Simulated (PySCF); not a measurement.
C3H2N, doublet, at a GFN2-xTB geometry.

PySCF was given this input:
```python
from pyscf import gto, scf, dft

mol = gto.M(
    atom='''
C    -0.158959   -1.796968    0.018370
C    -0.045222   -0.511216    0.005226
C     0.071111    0.803887   -0.008218
H    -1.121456   -2.295012    0.006445
H     0.701195   -2.455879    0.042123
N     0.174097    1.968096   -0.020120
''',
    basis='sto-3g',
    charge=0,
    spin=1,
    verbose=5,
)

mf = dft.UKS(mol)
mf.xc = 'b3lyp'
mf.kernel()
```

### Question
What is the computed nuclear repulsion energy (B3LYP/STO-3G in PySCF)?

### Answer
83.0784 Eh

### Question
Estimate the number of basis functions that B3LYP/STO-3G returns for this input.

### Answer
22

Neither value depends on the functional or the SCF state: the nuclear repulsion follows from the nuclear charges and positions, and the number of basis functions from the elements and the basis set.
